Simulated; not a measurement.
Reaction (redistribution): `[OH][Hf]([F])([F])[I]` + `[CH3][GeH]([SH])[Cl]` → `[OH][Hf]([F])([F])[SH]` + `[CH3][GeH]([Cl])[I]`

Gas-phase electronic energies from the program, PBE0-D4/def2-TZVP geometries. CCSD(T)/CBS adds triple-zeta CCSD(T) − MP2 to the extrapolated MP2 energy (def2 sets, frozen cores). DFT in def2-TZVPP. def2 core potentials past Kr. For Ge, Hf, I outer-core shells are correlated without core-valence functions, which leaves a few kJ/mol of doubt a bond. Scalar relativity is left out up to krypton. One conformer a species, not always the lowest.

| level | ΔE (kJ/mol) | difference from CCSD(T)/CBS |
| --- | --- | --- |
| PBE-D4 | 20.1 | -3.3 |
| BLYP-D4 | 18.9 | -4.5 |
| r2SCAN-D4 | 24.0 | 0.6 |
| PBE0-D4 | 23.0 | -0.4 |
| r2SCANh-D4 | 24.5 | 1.1 |
| r2SCAN0-D4 | 25.4 | 2.0 |
| BHLYP-D4 | 24.3 | 0.9 |
| CAM-B3LYP-D4 | 24.0 | 0.6 |
| PBE | 20.5 | -2.9 |
| revPBE | 20.1 | -3.3 |
| r2SCAN | 23.9 | 0.5 |
| r2SCAN0 | 25.4 | 2.0 |
| BHLYP | 25.6 | 2.2 |
| MP2/def2-SVP | 26.7 | 3.3 |
| SCS-MP2/def2-QZVPP | 26.0 | 2.6 |
| MP2/CBS(def2) | 24.5 | 1.1 |
| CCSD(T)/CBS | 23.4 | 0 |

Largest T1 diagnostic among the species: 0.016.

From BLYP to BHLYP (50 % exact exchange), in def2-TZVPP and without D4, ΔE moves by +6.1 kJ/mol. Leaving LDA and LC-ωPBE aside and taking each functional with its dispersion term where it has one, the values, not all of them listed here, spread over 8.4 kJ/mol, from BLYP-D4 to PBE-QIDH.

CCSD(T)/CBS has its own doubt, a few kJ/mol and more with outer-core shells, so smaller differences from it don't rank the levels.

Wall times of runs on species here (6 to 9 atoms): BLYP-D4/def2-TZVPP single point (4 runs), 0.85 to 3.3 s each on 2 to 4 threads; CCSD(T)/def2-TZVPP single point (4 runs), 2.6 s to 2.8 min each on 2 to 4 threads, plus one NVIDIA H100 GPU for one of the runs. They ran on various AMD EPYC, Arm Neoverse and Intel Xeon processors. The hosts and some GPUs were shared with other jobs. The program was a development build.
